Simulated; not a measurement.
A set of 12 reactions (ligand exchange), with CCSD(T)/CBS values in kJ/mol:

| reaction | ΔE |
| --- | --- |
| `[SiH3][BH][GaH2]` + `CNC` → `CN(C)B[SiH3]` + `[GaH3]` | -160.1 |
| `F[SiH2][CH](F)[SnH3]` + CH₃SH → `C[S][SnH3]` + `FC[SiH2]F` | -80.5 |
| `[Cl][Al]([Cl])[I]` + H₂S → `[SH][Al]([Cl])[Cl]` + HI | 35.9 |
| `CO[SiH2][NH][GeH3]` + `CC(=O)O` → `CO[SiH2]OC(C)=O` + `[NH2][GeH3]` | -22.7 |
| `CC(N)[SiH2]N` + `[OH][SnH3]` → `N[SiH2][O][SnH3]` + `CCN` | -143.2 |
| `O=C=C([SiH3])[SiH3]` + `COCS` → `COCS[SiH3]` + `O=C=C[SiH3]` | -19.1 |
| `O[SiH]([SiH3])Cl` + H–F → `F[SiH]([SiH3])Cl` + H₂O | -36.5 |
| `B[SiH](S)[SiH2]C` + `[SiH3]C[AsH2]` → `B[AsH]C[SiH3]` + `C[SiH2][SiH2]S` | -42.6 |
| `CC[N](C)[AlH2]` + `OC[SiH2][SiH3]` → `[AlH2][O]C[SiH2][SiH3]` + `CCNC` | -48.1 |
| `S=CBS` + `N[SiH](O)F` → `O[SiH](F)NBS` + `C=S` | -87.4 |
| `[GaH2][CH]1C[CH2][GeH2]1` + `N=CO` → `O/C=[N]/[GaH2]` + `C1[CH2][GeH2][CH2]1` | -32.2 |
| `BSB(O)Cl` + `C=C=N` → `BN=C=C` + `OB(S)Cl` | -47.6 |

Gas-phase electronic energies from the program, PBE0-D4/def2-TZVP geometries. CCSD(T)/CBS is the MP2 limit (def2-TZVPP, def2-QZVPP) plus CCSD(T) − MP2 in def2-TZVPP, frozen cores. This one scheme is used for every species. DFT in def2-TZVPP. Elements past krypton have def2 core potentials. For As, Ga, Ge, I, Sn outer-core shells are correlated without core-valence functions, which leaves a few kJ/mol of doubt a bond. Scalar relativity is left out up to krypton. One conformer a species, not always the lowest.

(1) Give the mean, mean absolute and largest difference (level minus CCSD(T)/CBS, kJ/mol) for: PBE-D4, PBE0-D4, ωB97X-V, ωB97M-V, B2PLYP, PBE, r2SCAN, HF/def2-TZVPP, SCS-MP2/def2-TZVPP, CCSD/def2-TZVPP, CCSD(T)/def2-TZVPP, SCS-MP2/def2-QZVPP, MP2/CBS(def2), CCSD/CBS(def2). (Best estimate.)

The largest T1 diagnostic in the set is 0.017, for `S=CBS` (customary mark 0.02).

CCSD(T)/CBS is a level of theory with its own doubt, and the functionals carry their triple-zeta basis error, so these figures describe this set and don't rank the functionals.

Answers

(1) The program gave:
```tsv
level	mean	mean absolute	largest
PBE-D4	1.6	5.8	15.4
PBE0-D4	0.6	3.7	8.9
ωB97X-V	-1.4	2.8	-7.8
ωB97M-V	-1.5	3.0	-7.2
B2PLYP	-3.9	4.2	-13.8
PBE	0.6	6.2	13.7
r2SCAN	-2.2	3.5	-10.9
HF/def2-TZVPP	-8.2	11.0	-22.4
SCS-MP2/def2-TZVPP	-2.4	3.1	-9.1
CCSD/def2-TZVPP	-1.4	2.6	-6.9
CCSD(T)/def2-TZVPP	-0.6	2.2	-5.0
SCS-MP2/def2-QZVPP	-2.3	3.0	-7.0
MP2/CBS(def2)	-0.6	2.7	-7.4
CCSD/CBS(def2)	-0.8	1.8	4.4
```

Wall-clock times of runs on species here (2 to 15 atoms): PBE-D4/def2-TZVPP single point (48 runs), 0.2 to 9 s each on 2 to 4 threads, plus one NVIDIA H100 GPU for 3 of the runs; wB97X-V/def2-TZVPP single point (48 runs), 0.4 to 14 s each on 2 to 4 threads, plus one NVIDIA H100 GPU for 3 of the runs; MP2/def2-QZVPP single point (35 runs), 2.8 to 45 s each on 2 to 4 threads, plus one NVIDIA H100 GPU for 4 of the runs; PBE0-D4/def2-TZVP vibrational analysis (33 runs), 0.8 s to 3.5 min each on 2 to 4 threads, plus one NVIDIA H100 GPU for one of the runs. They ran on various AMD EPYC, Arm Neoverse and Intel Xeon processors (where recorded). Some hosts and some GPUs were shared, and the program was a development build.
